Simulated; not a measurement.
Consider the formal exchange of groups at the Si–O bond: `O[SiH]1C[Se]1` + `FC=C(Cl)Cl` → `F[SiH]1C[Se]1` + `OC=C(Cl)Cl`.

Isolated molecules relaxed with PBE0-D4/def2-TZVP; ΔE leaves out vibrations. CCSD(T)/CBS is the MP2 limit (def2-TZVPP, def2-QZVPP) plus CCSD(T) − MP2 in def2-TZVPP, frozen cores. DFT in def2-TZVPP. B3LYP here is the variant with VWN-RPA as its local correlation; programs differ in this. HSE06 is defined as in plane-wave codes. For Se outer-core shells are correlated without core-valence functions, which leaves a few kJ/mol of doubt a bond. Scalar relativity is left out up to krypton. Each species was taken in one conformer, which may not be the lowest.

```
             level  ΔE (kJ/mol)  difference from CCSD(T)/CBS
            PBE-D4        -69.7                          2.2
         revPBE-D4        -69.3                          2.6
           BLYP-D4        -67.8                          4.1
         r2SCAN-D4        -70.2                          1.7
            B97M-V        -69.7                          2.2
           PBE0-D4        -70.0                          1.9
          B3LYP-D4        -68.4                          3.5
        r2SCANh-D4        -70.3                          1.6
        r2SCAN0-D4        -70.5                          1.4
          BHLYP-D4        -68.6                          3.3
      CAM-B3LYP-D4        -68.5                          3.4
           ωB97X-V        -68.5                          3.4
           ωB97M-V        -68.0                          3.9
            B2PLYP        -70.0                          1.9
          PBE-QIDH        -71.6                          0.3
               PBE        -69.7                          2.2
            revPBE        -68.2                          3.7
              BLYP        -67.6                          4.3
            r2SCAN        -70.2                          1.7
              PBE0        -70.0                          1.9
             B3LYP        -68.4                          3.5
           r2SCANh        -70.4                          1.5
           r2SCAN0        -70.5                          1.4
             HSE06        -69.9                          2.0
             BHLYP        -68.8                          3.1
         CAM-B3LYP        -68.6                          3.3
RPA@PBE/def2-TZVPP        -66.9                          5.0
       HF/def2-SVP        -68.4                          3.5
      MP2/def2-SVP        -73.1                         -1.2
     CCSD/def2-SVP        -69.4                          2.5
  CCSD(T)/def2-SVP        -70.1                          1.8
    MP2/def2-TZVPP        -72.2                         -0.3
SCS-MP2/def2-TZVPP        -69.6                          2.3
   CCSD/def2-TZVPP        -67.9                          4.0
CCSD(T)/def2-TZVPP        -68.6                          3.3
     HF/def2-QZVPP        -67.2                          4.7
    MP2/def2-QZVPP        -74.5                         -2.6
SCS-MP2/def2-QZVPP        -71.9                          0.0
     MP2/CBS(def2)        -75.5                         -3.6
    CCSD/CBS(def2)        -71.1                          0.8
       CCSD(T)/CBS        -71.9                            0
```

Largest T1 diagnostic among the species: 0.012.

Leaving LDA and LC-ωPBE aside and taking each functional with its dispersion term where it has one, the values spread over 3.8 kJ/mol, from PBE-QIDH to BLYP-D4.

CCSD(T)/CBS has its own doubt, a few kJ/mol and more with outer-core shells, so smaller differences from it don't rank the levels.

Wall times of runs on species here (6 to 8 atoms): BLYP-D4/def2-TZVPP single point (4 runs), 1.1 to 2.7 s each; PBE0-D4/def2-TZVPP single point (4 runs), 1.6 to 4.1 s each; CCSD(T)/def2-SVP single point (4 runs), 1.6 to 5.5 s each; r2SCAN0-D4/def2-TZVPP single point (4 runs), 3 to 7 s each; wB97M-V/def2-TZVPP single point (4 runs), 5.5 to 16 s each; PBE0-D4/def2-TZVP vibrational analysis (4 runs), 51 s to 2.4 min each. They ran on 2 to 4 threads of Arm Neoverse V1 or Arm Neoverse V2. The hosts were shared with other jobs. The program was a development build.
